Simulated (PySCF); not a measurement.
In(Br)(Me)(Vi), SMILES [In]([CH3])([Br])[CH]=C, singlet (PBE0/def2-SVP optimised geometry):

```
11

In    -0.908     0.106     0.000
Br    -1.863     2.438     0.000
C     -2.404    -1.436     0.000
H     -1.953    -2.438    -0.024
H     -3.052    -1.302    -0.877
H     -3.019    -1.333     0.906
C      1.229     0.106     0.000
C      1.954    -1.019     0.000
H      1.750     1.071     0.000
H      3.052    -1.002     0.000
H      1.502    -2.018    -0.001
```

Level of theory: PBE0/def2-TZVP, def2 effective core potentials past Kr run with PySCF.

Q: What are the frontier orbital energies and the dipole moment?

A: HOMO-2 -8.25 eV, HOMO-1 -7.85 eV, HOMO -7.44 eV, LUMO -1.66 eV, LUMO+1 -0.66 eV; dipole moment 3.73 D.

On the same geometry PBE/def2-TZVP, def2 effective core potentials past Kr (PySCF) gives HOMO-2 -7.01 eV, HOMO-1 -6.62 eV, HOMO -6.23 eV, LUMO -2.44 eV, LUMO+1 -1.51 eV; dipole moment 3.61 D.
